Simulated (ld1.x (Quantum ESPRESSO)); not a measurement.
# thulium (Tm): PAW pseudisation with BLYP, scalar-relativistic reference atom.

thulium, PAW, made with ld1.x (Quantum ESPRESSO) 7.5 (BLYP, scalar-relativistic). Core [Kr] 4d10 4f12, reference 5s2 5p6 5d1 6s0 6p0 (charge +2). Waves: 5s (bound): rcut 1.90, rcutus 2.15 bohr; 6s (bound, empty): rcut 1.90, rcutus 2.15 bohr; 5p (bound): rcut 2.40, rcutus 2.70 bohr; 6p (bound, empty): rcut 2.40, rcutus 2.70 bohr; 5d (bound): rcut 2.30, rcutus 2.75 bohr; 5d channel at 1.45 Ry: rcut 2.30, rcutus 2.75 bohr. Local part: all-electron potential smoothed inside 1.92 bohr (lloc = -1). Core correction: Bessel-smoothed model core inside 1.25 bohr. Augmentation charge: BESSEL, radius 1.85 bohr.

All-electron outer shells of the reference configuration (BLYP, scalar-relativistic, ld1.x):

```json
{"shell": "5s", "level (eV)": "-72.01", "outermost node (bohr)": "0.59", "outermost maximum (bohr)": "1.08"}
{"shell": "5p", "level (eV)": "-44.67", "outermost node (bohr)": "0.63", "outermost maximum (bohr)": "1.24"}
{"shell": "4f", "level (eV)": "-23.87", "outermost node (bohr)": "–", "outermost maximum (bohr)": "0.49"}
{"shell": "6s", "level (eV)": "-16.25", "outermost node (bohr)": "1.45", "outermost maximum (bohr)": "2.87"}
{"shell": "5d", "level (eV)": "-15.15", "outermost node (bohr)": "0.71", "outermost maximum (bohr)": "1.78"}
{"shell": "6p", "level (eV)": "-11.36", "outermost node (bohr)": "1.74", "outermost maximum (bohr)": "3.55"}
```

What the tests gave:

* Configuration tests: test run stopped at test 3 of 7 (negative rho)
* Lowest eigenvalue of the overlap operator: -0.50 (p channel); it is negative, so in a basis up to 400 Ry S is not positive definite and the file is unfit for use

The ghost test of this file was not conclusive. Its overlap operator is not positive definite in a basis up to 400 Ry (lowest eigenvalue p -0.50), so the file is unfit for use: the generalised eigenproblem breaks down once the basis is large enough, and its test numbers describe a broken file.

Generation and tests took about 4 s on one core of a shared server CPU.
